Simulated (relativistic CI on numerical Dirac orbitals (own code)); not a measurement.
# No3+: computed level list

Method of calculation: Dirac-Coulomb-Breit CI, KLI orbitals optimised for each configuration, model QED (radiative potential, 1s self-energy scaled to tabulated hydrogen-like ionisation energies), valence Slater integrals scaled by 0.8 (own radial code, finite nucleus).

Configurations in the expansion (outside the closed core [Rn]): 5f13.

The lowest level is 5f13 2F°_7/2, with 100 % of that term; Hund's rules for 5f13 give 2F° with J = 7/2, in agreement.

| No. | Configuration | Term | J | E (cm⁻¹) | % | Landé g | jj configuration (%) |
| --- | --- | --- | --- | --- | --- | --- | --- |
| 1 | 5f13 | 2F° | 7/2 | 0.0 | 100 | 1.142 | 5f7/2^7 (100) |
| 2 | 5f13 | 2F° | 5/2 | 18169.9 | 100 | 0.856 | 5f5/2^5 5f7/2^8 (100) |

Energies count from the lowest computed level; ° marks odd parity. Filled j subshells are mostly left out of the jj labels.

The mean weight of the leading LS term, summed over parents, in these 2 levels is 100 %, and that of the leading jj configuration (from the same eigenvectors) 100 %.

One configuration and one scale for all Slater integrals: terms of lower spin can come out thousands of cm⁻¹ low, and their order can be wrong.

Run time: the calculation behind this took 0.14 s (wall time) on one thread (processor not recorded).
